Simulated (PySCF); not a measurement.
Here is a job for PySCF.
```python
from pyscf import gto, scf, dft

mol = gto.Mole()
mol.atom = '''
    C     1.40171610   -0.75481551   -0.13144872
    S    -0.02631153    0.13107076    0.51316754
    C    -1.33721783   -0.83710786   -0.25086280
    O    -0.02031928    1.38387242   -0.48762225
    H     2.30606292   -0.23659248    0.17712055
    H     1.41064987   -1.75703652    0.28732886
    H     1.35483657   -0.79600116   -1.21589801
    H    -1.19383558   -0.87257702   -1.32701691
    H    -2.29439263   -0.37481498   -0.02345354
    H    -1.32246003   -1.83915389    0.16816870
    H    -0.06431200    2.25960481   -0.08208314
'''
mol.basis = 'sto-3g'
mol.charge = 1
mol.verbose = 4
mol.build()

mf = dft.RKS(mol)
mf.xc = 'blyp'
mf.grids.atom_grid = (99, 590)
mf.grids.prune = None
mf.kernel()
```

Estimate the number of basis functions that BLYP/STO-3G run with PySCF returns for this input.

31

Predict the HOMO-LUMO gap from BLYP/STO-3G.

6.41 eV

What Mulliken (on the basis functions themselves) charges in atom order does BLYP/STO-3G give?

C1 -0.31, S2 0.72, C3 -0.31, O4 -0.29, H5 0.15, H6 0.15, H7 0.15, H8 0.15, H9 0.15, H10 0.15, H11 0.29

Roughly what does it cost on one core?

about 10 core-seconds (a rough figure).
